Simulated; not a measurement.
Consider the substitution at a C–Zn bond: `[F][Zn][CH2][SiH3]` + `[CH3][AlH][OH]` → `[CH3][AlH][O]C[SiH3]` + `[F][ZnH]`.

Computed with an electronic-structure code on PBE0-D4/def2-TZVP structures; ΔE is electronic, products minus reactants. CCSD(T)/CBS is the MP2 limit (def2-TZVPP, def2-QZVPP) plus CCSD(T) − MP2 in def2-TZVPP, frozen cores. Scalar relativity is left out up to krypton. Each species was taken in one conformer, which may not be the lowest.

```json
{"level": "MP2/def2-QZVPP", "ΔE (kJ/mol)": "127.9"}
{"level": "MP2/CBS(def2)", "ΔE (kJ/mol)": "130.2"}
```

**Question.** What does CCSD(T)/CBS give? (Estimate.)

**Answer.** The program gave: +117.3 kJ/mol. The listed levels differ from it by 10.6, 12.9 kJ/mol.

Largest T1 diagnostic among the species: 0.018.

The D4 term adds −3.7 kJ/mol with B3LYP and −2.3 kJ/mol with PBE0; it sums over pairs of atoms, weighted by their polarisabilities, and B3LYP, whose exchange is more repulsive, gets the larger term. In def2-TZVPP, CCSD(T) changes the Hartree–Fock value by +17.2 kJ/mol (the triples alone add +1.5 kJ/mol) and MP2 by +30.1 kJ/mol.

B3LYP here is the variant with VWN-RPA as its local correlation; programs differ in this.

Wall-clock times of runs on species here (3 to 14 atoms): PBE0-D4/def2-TZVPP single point (4 runs), 0.81 to 4.5 s each; CCSD(T)/def2-TZVPP single point (2 runs), 38 s to 17 min each. They ran on 2 to 4 threads of various AMD EPYC and Arm Neoverse processors (where recorded). Some hosts were shared, and the program was a development build.
